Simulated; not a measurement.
PBE against CCSD(T) for [HgH3]−, multiplicity 1. Each level is taken at its own relaxed geometries (where no basis is named, def2-TZVPD with def2 ECPs; no orbitals frozen; DFT functionals carry a dispersion term only where D3 is named).

The structure compared is the lowest at CCSD(T) among those that both levels reach and that pass the checks made (modes over 15 cm⁻¹, clear bonding, no singlet with degenerate open orbitals and, where defined, T1 under 0.022 for singlets or 0.03 for open shells and <S²> within 0.1 of the pure value). Its geometry at CCSD(T):

```xyz
4

Hg     0.0000     0.0000     0.0001
H      1.7540     0.0000     0.0000
H     -0.8770     1.5190     0.0000
H     -0.8770    -1.5190     0.0000
```
Charge -1, spin multiplicity 1.

| quantity | HF | PBE | MP2 | CCSD(T) |
|---|---|---|---|---|
| mean Hg–H bond (Å) | 1.797 | (withheld) | 1.720 | 1.754 |
| highest mode (cm⁻¹) | 1582 | (withheld) | 1756 | 1625 |
| harmonic zero-point energy (kcal/mol) | 8.53 | (withheld) | 9.12 | 8.56 |

Estimate the withheld PBE values from the levels shown.


- mean Hg–H bond (Å), PBE: 1.775
- highest mode (cm⁻¹), PBE: 1543
- harmonic zero-point energy (kcal/mol), PBE: 8.17

PBE − CCSD(T): mean Hg–H bond (Å) +0.021; highest mode (cm⁻¹) -82; harmonic zero-point energy (kcal/mol) -0.39.

The ab initio and DFT runs are restricted. Only some starts were tried; other isomers or loose complexes may lie lower. Modes are matched by rank, not by symmetry. 

CCSD(T) is a level with limits of its own, so these are differences from it and not errors. Differences are taken before rounding.
Like structures have the same bonds, angles within 12° and torsions within 30°; open shells and d-metal species must also agree within 0.045 Å and 12 % in the top mode, and such a diatomic may not be both longer by over 0.015 Å and stiffer by over 3 % at one level, to screen out the grossest mismatches of electronic state.
Spin–orbit coupling is left out, which matters for heavy atoms.
CCSD(T): Frozen orbitals beyond the core potentials: 0.
Bonds are judged by distance (1.2 times the sum of covalent radii, 1.32 for bridging hydrogen, 1.5 where pieces are held stiffly; atoms across a flat four-ring of two O, N, S or halogen bridges, and doubly bridged s-block atoms, are not joined).
